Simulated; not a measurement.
The numbers below are computed, except where a source is named.
Ionisation of the astatine ion At3+, [Hg] 6p2, to At4+, [Hg] 6p1, under several functionals. Dirac Kohn-Sham, spin-unpolarised, spherical densities, finite nucleus; open shells are shared between the two j in proportion to 2j + 1; a radial shooting solver on a logarithmic mesh with Libxc functionals. Known Delta-SCF values: PW91 37.531 eV. What does AM05 give, and what is its highest occupied eigenvalue?

Answer. 37.467 eV by Delta-SCF; the 6p3/2 eigenvalue is -31.189 eV. NIST: 39.650 eV (semi-empirical).

Beside tabulated values, note that spin-unpolarised runs miss the spin-polarisation part of the exchange energy of open shells.

Run times: 14 timed runs behind this took 0.16 to 0.17 s of wall time each (median 0.16 s), on one thread of Arm Neoverse V2. The hosts were shared with other jobs.
